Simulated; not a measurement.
Consider the formal exchange of groups at the Sn–C bond: `[BH2][SnH2][CH3]` + `CCC(C)CO` → `[BH2][SnH2][OH]` + `CCC(C)CC`.

Program: an electronic-structure code. Geometries: PBE0-D4/def2-TZVP. ΔE: electronic, gas phase. CCSD(T)/CBS adds triple-zeta CCSD(T) − MP2 to the extrapolated MP2 energy (def2 sets, frozen cores). Functionals use def2-TZVPP. B3LYP here is the variant with VWN-RPA as its local correlation; programs differ in this. def2 core potentials past Kr. For Sn outer-core shells are correlated without core-valence functions, which leaves a few kJ/mol of doubt a bond. Each species was taken in one conformer, which may not be the lowest.

Q: Is it downhill or uphill in electronic energy at CCSD(T)/CBS, and by how much? (Estimate.)

A: the program gave: Downhill: ΔE = -17.2 kcal/mol.

Q: What do these levels give: r2SCAN-D4, PBE0-D4, ωB97X-V, B2PLYP, B3LYP, HF/def2-TZVPP, MP2/def2-TZVPP, SCS-MP2/def2-TZVPP, CCSD/def2-TZVPP, SCS-MP2/def2-QZVPP, MP2/CBS(def2), CCSD/CBS(def2)? (An estimate is asked.)

A: the program gave: r2SCAN-D4 -16.7, PBE0-D4 -15.6, ωB97X-V -16.6, B2PLYP -16.8, B3LYP -16.0, HF/def2-TZVPP -16.3, MP2/def2-TZVPP -17.1, SCS-MP2/def2-TZVPP -17.3, CCSD/def2-TZVPP -16.0, SCS-MP2/def2-QZVPP -18.1, MP2/CBS(def2) -18.3, CCSD/CBS(def2) -17.2 kcal/mol.

Largest T1 diagnostic among the species: 0.014.

The D4 term adds −0.8 kcal/mol with B3LYP and −0.5 kcal/mol with PBE0; it sums over pairs of atoms, weighted by their polarisabilities, and B3LYP, whose exchange is more repulsive, gets the larger term.

Wall-clock times of runs on species here (8 to 20 atoms): PBE0-D4/def2-TZVPP single point (4 runs), 1.8 to 3.6 s each on 2 threads, plus one NVIDIA H100 GPU for 2 of the runs; PBE0-D4/def2-TZVP vibrational analysis (2 runs), 72 s to 2.4 min each on 2 threads. They ran on various AMD EPYC and Arm Neoverse processors. The hosts and some GPUs were shared with other jobs. The program was a development build.
